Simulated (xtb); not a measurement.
The xtb input:
```
$ xtb mol.xyz --gfn 1 --chrg 1 --etemp 10000 --json

# file mol.xyz
4

I      2.30364663    -0.96409997     0.05148080
Ge     0.00000000     0.00000000     0.00000000
I     -1.98717143    -1.51324802    -0.01252948
I     -0.31647520     2.47734799    -0.03895132
```

Task: What does this run give for the partial charges in atom order, total energy (a free energy at this electronic temperature), HOMO-LUMO gap?

Result: 
```
Property                                                                                   Value
-----------------------------------------------------------  -----------------------------------
partial charges in atom order                                I1 0.17, Ge2 0.49, I3 0.17, I4 0.17
total energy (a free energy at this electronic temperature)                        -13.301208 Ha
HOMO-LUMO gap                                                                            3.80 eV
```
